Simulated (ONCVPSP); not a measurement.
PBE ONCV dataset for Tb (Z = 65), scalar-relativistic all-electron reference.

ONCVPSP 4.0.1 input, shortened (lines: element, Z, core and valence counts, functional; n l f; lmax; l rc ep ncon nbas qcut; lloc lpopt rc5 dvloc0; l nproj debl; icmod fcfact rcfact), PBE, scalar-relativistic:

```
  Tb 65.00    9    4        4      upf
    1    0    2.00
    2    0    2.00
    2    1    6.00
    3    0    2.00
    3    1    6.00
    3    2   10.00
    4    0    2.00
    4    1    6.00
    4    2   10.00
    4    3    9.00
    5    0    2.00
    5    1    6.00
    6    0    2.00
    3
    0    2.20    0.00    3    8    5.90
    1    2.50    0.00    5    9    5.10
    2    2.55    0.05    4    7    3.40
    3    0.80    0.00    4    8   20.10
    4    5    0.55    6.00
    0    2    1.20
    1    2    3.60
    2    1    3.00
    3    1    0.60
    3    4.75    1.75
```

Task: Is a potential produced?

Result: No. ONCVPSP 4.0.1 stopped with "sratom123: lschfb convergence ERROR n,l,iter= 4 3 4": the all-electron bound-state solver failed for one shell.

The ONCVPSP run behind this lasted 0.06 s of wall time on one thread (processor not recorded).
